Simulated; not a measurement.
Results of a calculation; reference values are marked as such.
Lr V, configuration [Hg] 5f13 6p5.75 6f0.25 (fractional occupations, a model configuration).

Level of theory: scalar-relativistic Kohn-Sham, r2SCAN, spin-polarised, spherical densities, finite nucleus; open shells are filled with parallel spins first (spin-orbit coupling, left out, can overturn this in heavy ions); meta-GGA in the generalised Kohn-Sham scheme; Fermi nuclear charge, rms radius 5.95 fm (estimated from 0.836 A^(1/3) + 0.57 fm) (a radial shooting solver on a logarithmic mesh with Libxc functionals).

Energy parts (hartree):
total: -37492.8922
kinetic: 46611.5677
electron-nucleus: -97071.6352
Hartree: 13547.6437
exchange-correlation: -580.4683

Orbitals (lengths in bohr, moments of r in powers of bohr; <r^-3> diverges for s and p1/2; r(max) is where P^2 peaks):
| orbital | occ. | eigenvalue (hartree) | <r^-3> | r(max) | <r^2> | <1/r> |
|---|---|---|---|---|---|---|
| 1s up | 1 | -5657.747 | - | 0.006490 | 0.0001869 | 153.0 |
| 1s down | 1 | -5657.746 | - | 0.006490 | 0.0001869 | 153.0 |
| 2s up | 1 | -1109.925 | - | 0.04014 | 0.002747 | 36.17 |
| 2s down | 1 | -1109.925 | - | 0.04014 | 0.002747 | 36.17 |
| 2p up | 3 | -879.3593 | 78170 | 0.03566 | 0.002641 | 27.99 |
| 2p down | 3 | -879.3587 | 78170 | 0.03566 | 0.002641 | 27.99 |
| 3s up | 1 | -291.8937 | - | 0.1147 | 0.01766 | 13.15 |
| 3s down | 1 | -291.8842 | - | 0.1147 | 0.01766 | 13.15 |
| 3p up | 3 | -229.3089 | 19880 | 0.1205 | 0.01999 | 10.91 |
| 3p down | 3 | -229.2985 | 19880 | 0.1205 | 0.01999 | 10.91 |
| 3d up | 5 | -184.1937 | 1955 | 0.09926 | 0.01687 | 9.950 |
| 3d down | 5 | -184.1855 | 1955 | 0.09926 | 0.01687 | 9.950 |
| 4s up | 1 | -80.64846 | - | 0.2543 | 0.07965 | 5.761 |
| 4s down | 1 | -80.64369 | - | 0.2543 | 0.07966 | 5.760 |
| 4p up | 3 | -60.26021 | 5550 | 0.2774 | 0.09633 | 4.896 |
| 4p down | 3 | -60.25732 | 5549 | 0.2774 | 0.09633 | 4.896 |
| 4d up | 5 | -42.97901 | 508.6 | 0.2799 | 0.1041 | 4.406 |
| 4d down | 5 | -42.97517 | 508.6 | 0.2799 | 0.1041 | 4.405 |
| 4f up | 7 | -25.87444 | 117.8 | 0.2388 | 0.09726 | 4.059 |
| 4f down | 7 | -25.86629 | 117.8 | 0.2389 | 0.09725 | 4.059 |
| 5s up | 1 | -20.23365 | - | 0.5156 | 0.3224 | 2.668 |
| 5s down | 1 | -20.20861 | - | 0.5154 | 0.3221 | 2.670 |
| 5p up | 3 | -13.68122 | 1448 | 0.5794 | 0.4189 | 2.252 |
| 5p down | 3 | -13.64853 | 1451 | 0.5792 | 0.4185 | 2.254 |
| 5d up | 5 | -7.65851 | 113.5 | 0.6426 | 0.5574 | 1.904 |
| 5d down | 5 | -7.62132 | 113.7 | 0.6422 | 0.5570 | 1.905 |
| 6s up | 1 | -4.30387 | - | 1.068 | 1.495 | 1.154 |
| 6s down | 1 | -4.26998 | - | 1.068 | 1.500 | 1.152 |
| 6p up | 3 | -2.70174 | 244.2 | 1.290 | 2.288 | 0.9039 |
| 6p down | 2.75 | -2.67556 | 242.1 | 1.292 | 2.299 | 0.9011 |
| 5f up | 7 | -2.12984 | 15.65 | 0.7560 | 1.064 | 1.390 |
| 5f down | 6 | -2.09288 | 15.63 | 0.7559 | 1.069 | 1.388 |
| 6f up | 0.25 | -0.60633 | 0.5761 | 3.527 | 17.34 | 0.3062 |

The highest occupied level is 6f up at -16.499 eV. Spin moment in Bohr magnetons: 1.5.

The calculation behind this took 0.35 s (wall time) on one thread of Intel Xeon Platinum 8488C. The host was shared, so the time is rough.
